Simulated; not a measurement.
The numbers below are computed, except where a source is named.
All-electron atom: neutral flerovium in [Rn] 5f14 6d10 7s2 7p2 (a chosen configuration; the ground configuration is not known).

Code: a radial shooting solver on a logarithmic mesh with Libxc functionals. Model: scalar-relativistic Kohn-Sham, LDA (Slater exchange, Perdew-Wang correlation), spin-unpolarised, spherical densities, finite nucleus; Fermi nuclear charge, rms radius 6.1 fm (estimated from 0.836 A^(1/3) + 0.57 fm).

Energy parts (Ry):
part                        energy
total                  -98414.9618
kinetic                132322.3738
electron-nucleus      -264176.0311
Hartree                 34805.6278
exchange-correlation    -1366.9323

Orbitals (lengths in bohr, moments of r in powers of bohr; <r^-3> diverges for s and p1/2; r(90%) holds 90 % of the orbital's charge):
orbital  occ.  eigenvalue (Ry)  r(90%)   <1/r>      <r^4>  <r^-3>
1s          2        -14823.31  0.0182   196.1  5.547e-08       -
2s          2        -3045.174  0.0632   46.29  6.660e-06       -
2p          6        -2258.389  0.0669   32.16  8.423e-06  126600
3s          2        -819.8704   0.154   16.40  0.0002385       -
3p          6        -610.5597   0.172   12.60  0.0003655   33590
3d         10        -488.0680   0.164   11.29  0.0002973    2866
4s          2        -236.3525   0.318   7.155   0.004439       -
4p          6        -168.6817   0.362   5.738   0.007407    9829
4d         10        -122.1513   0.382   5.120   0.009027   792.7
4f         14        -79.57881   0.373   4.754   0.008100   186.1
5s          2        -62.55264   0.614   3.403    0.06303       -
5p          6        -39.85076   0.719   2.753     0.1178    2861
5d         10        -22.77416   0.823   2.353     0.1997   204.9
6s          2        -11.97202    1.24   1.563      1.045       -
5f         14         -7.24474    1.01   1.926     0.4504   35.91
6p          6         -5.71974    1.57   1.198      2.680   601.4
6d         10         -1.27443    2.31  0.8392      12.64   26.37
7s          2         -1.15532    3.14  0.5911      42.75       -
7p          2         -0.25387    5.44  0.3525      380.2   40.92

The highest occupied level is 7p at -3.454 eV. The electron density at the nucleus is 4.863e+07 e/bohr^3 (large components only). Summed over all electrons, <r^2> = 93.29 bohr^2, which gives a Langevin (diamagnetic) susceptibility term of -73.9 x 10^-6 cm^3/mol.

Run on one thread of a shared host, so times are rough (Arm Neoverse N1): 0.27 s of CPU time, 0.27 s wall, 15 iterations on 2440 mesh points.
